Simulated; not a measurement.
`CC(C)CF` + `O[SiH2][SiH2]Cl` → `CO[SiH2][SiH2]Cl` + `CCCF`  (substitution at a C–C bond)

Computed with an electronic-structure code on PBE0-D4/def2-TZVP structures; ΔE is electronic, products minus reactants. CCSD(T)/CBS is the MP2 limit (def2-TZVPP, def2-QZVPP) plus CCSD(T) − MP2 in def2-TZVPP, frozen cores. DFT in def2-TZVPP. One conformer a species, not always the lowest.

| level | ΔE (kcal/mol) | difference from CCSD(T)/CBS |
| --- | --- | --- |
| LDA (SPW92) | 15.1 | 0.6 |
| BLYP-D4 | 11.7 | -2.8 |
| ωB97M-V | 13.9 | -0.6 |
| PBE | 12.7 | -1.8 |
| r2SCAN | 13.7 | -0.8 |
| r2SCANh | 13.8 | -0.7 |
| CCSD/def2-SVP | 12.2 | -2.3 |
| MP2/def2-QZVPP | 15.6 | 1.1 |
| HF/CBS(def2) | 9.5 | -5.0 |
| MP2/CBS(def2) | 15.9 | 1.4 |
| CCSD(T)/CBS | 14.5 | 0 |

Largest T1 diagnostic among the species: 0.011.

Leaving LDA and LC-ωPBE aside and taking each functional with its dispersion term where it has one, the values, not all of them listed here, spread over 2.5 kcal/mol, from BLYP-D4 to PBE-QIDH. LDA lies +2.4 kcal/mol from PBE without D4. In def2-TZVPP, CCSD(T) changes the Hartree–Fock value by +4.4 kcal/mol (the triples alone add +0.5 kcal/mol) and MP2 changes it by +5.7 kcal/mol.

CCSD(T)/CBS has its own doubt, a few kJ/mol and more with outer-core shells, so smaller differences from it don't rank the levels.

Wall-clock times of runs on species here (9 to 14 atoms): BLYP-D4/def2-TZVPP single point (4 runs), 1.3 to 2.5 s each; PBE0-D4/def2-TZVP vibrational analysis (4 runs), 71 s to 3.3 min each. They ran on 2 to 4 threads of Arm Neoverse V1 or Intel Xeon Platinum 8175M (where recorded). Some hosts were shared, so the times are rough. The program was a development build.
